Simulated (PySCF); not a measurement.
**Telling isomers of C$_{5}$H$_{4}$F$_{4}$ apart by NMR**

Gas phase, averaged over atoms made equivalent by symmetry, fast rotation or ring inversion, a single conformation, no relativistic terms. Shieldings: GIAO PBE0/pcSseg-1; GFN2-xTB structure; PySCF.

Referencing at the same level of theory: 1H and 13C vs TMS. Splittings of carbon signals by F and P are missing where no couplings were computed. Where no couplings were computed, multiplicities follow the n + 1 count of equivalent neighbours, and m marks all less simple cases (inequivalent or close neighbours, rings, F or P nearby). Shifts are as computed. Against solution values, carbons near 30 ppm lie about +3 ppm off and those near 130 ppm about +5 ppm. Of 1309 compounds with measured shifts, 239 miss one by over three times the rms of a fit or turn the order of signals round; such compounds aren't used in these exercises.

(1) Tabulate the signals of `C=C(/C=C/F)C(F)(F)F`, `FCC1=C(C(F)(F)F)C1` and their relative energies.

(2) What is the quickest way to tell C=C(/C=C/F)C(F)(F)F from FCC1=C(C(F)(F)F)C1?

## Answers

(1) 
```json
{"SMILES": "C=C(/C=C/F)C(F)(F)F", "carbon types": "2×C 2×CH 1×CH2", "δC": "166.9, 140.9, 131.9, 126.0, 115.1", "δH": "7.58 (m, 1H), 6.25 (m, 1H), 6.04 (m, 1H), 5.67 (m, 1H)", "E rel. (kcal/mol)": "0.0"}
{"SMILES": "FCC1=C(C(F)(F)F)C1", "carbon types": "3×C 2×CH2", "δC": "131.8, 131.0, 111.9, 84.2, 15.5", "δH": "5.96 (m, 2H), 1.52 (s, 2H)", "E rel. (kcal/mol)": "31.6"}
```

Energies are electronic energies at PBE0/pcSseg-1 on these geometries, without zero-point or thermal terms, each for the one conformer computed, which needn't be the lowest.

(2) Both give the same number of carbon signals, but DEPT or the intensities differ. The first has an alkene CH at 166.9 ppm, the second a three-membered-ring carbon (CH2) at 15.5 ppm. Their most deshielded carbons lie at 166.9 and 131.8 ppm. In the proton spectra the most deshielded non-exchanging signals are 7.58 (m, 1H) and 5.96 (m, 2H).

Cost: of two timed runs behind this (PBE0/pcSseg-1 NMR shielding; inputs of 13 atoms), the shorter took 33 s of wall time and the longer 45 s, on one thread of Arm Neoverse N1 (where recorded). Some hosts were shared, so the times are rough.
